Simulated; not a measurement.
Reactions of C₃H₈BF (`BCC(C)F`).

Gas-phase electronic energies from the program, PBE0-D4/def2-TZVP geometries. CBS: MP2 limit from def2 TZ/QZ plus the TZ coupled-cluster correction, frozen cores. This one scheme is used for every species, atoms too. For atomizations the MP2-based limit and the directly extrapolated one differ by several kJ/mol either way, and by 10 to 25 for some Ge, Se and Sn compounds, so smaller differences from it don't rank the levels. DFT in def2-TZVPP. No spin–orbit coupling; open shells (•) take unrestricted orbitals. Spin–orbit coupling would lower the free atoms: a little for B, C, F. For Br outer-core shells are correlated without core-valence functions, so the limit isn't a true one: a few kJ/mol of doubt a bond, and 10 to 20 or more in all where bonds break to atoms. Scalar relativity is left out up to krypton. Each species was taken in one conformer, which may not be the lowest.

| reaction | PBE0-D4 (kcal/mol) | MP2/CBS(def2) (kcal/mol) | CCSD/CBS(def2) (kcal/mol) | ωB97M-V (kcal/mol) |
| --- | --- | --- | --- | --- |
| `BCC(C)F` + H₂O → `BCC(C)O` + H–F | 2.9 | 1.2 | 2.4 | 3.5 |
| `BCC(C)F` → `CBCCF` | -8.8 | -7.7 | -7.6 | -8.0 |
| `BCC(C)F` + H–F → `CC(F)CF` + BH₃ | 23.6 | 26.6 | 23.6 | 22.1 |
| `BCC(C)F` + CH₃OH → `BCOC` + `CCF` | 12.8 | 15.2 | 13.9 | 13.0 |
| `BCC(C)F` → `[BH2]`• + `[CH2]C(C)F`• | 107.8 | 113.1 | 107.7 | 111.9 |
| `BCC(C)F` + `O[SiH](O)S` → `BO[SiH](O)S` + `CC(C)F` | -30.8 | -31.7 | -31.8 | -31.5 |
| `BCC(C)F` → B• + 3 C• + F• + 8 H• | 1196.9 | 1202.7 | 1174.1 | 1194.5 |
| `BCC(C)F` + HBr → `BCC(F)Br` + CH₄ | 3.3 | 2.8 | 4.4 | 3.8 |
| `BCC(C)F` + `SS` → `CC(F)SS` + `BC` | -1.4 | -1.6 | 0.6 | -0.5 |
| `BCC(C)F` + `CO[SiH](C)C` → `BO[SiH](C)C` + `CCC(C)F` | -45.2 | -47.8 | -46.7 | -45.9 |

(1) Give the CCSD(T)/CBS values in the same order. (Estimate.)

Largest T1 diagnostic: 0.014, for B•.

Answers

(1) The calculation gave: 2.1, -7.6, 24.2, 14.1, 110.0, -31.7, 1187.6, 3.7, -0.4, -46.8 kcal/mol.

Wall-clock times of runs on species here (2 to 15 atoms): PBE0-D4/def2-TZVPP single point (24 runs), 0.15 to 4.2 s each; B97M-V/def2-TZVPP single point (20 runs), 0.45 to 12 s each; wB97M-V/def2-TZVPP single point (24 runs), 0.55 to 15 s each; PBE0-D4/def2-TZVP relaxation (24 runs), 0.76 to 83 s each; PBE0-D4/def2-TZVP vibrational analysis (20 runs), 0.8 s to 3.8 min each; CCSD(T)/def2-TZVPP single point (24 runs), 0.25 s to 10 min each. They ran on 2 to 4 threads of various AMD EPYC, Arm Neoverse and Intel Xeon processors (where recorded). Some hosts were shared, so the times are rough. The program was a development build.
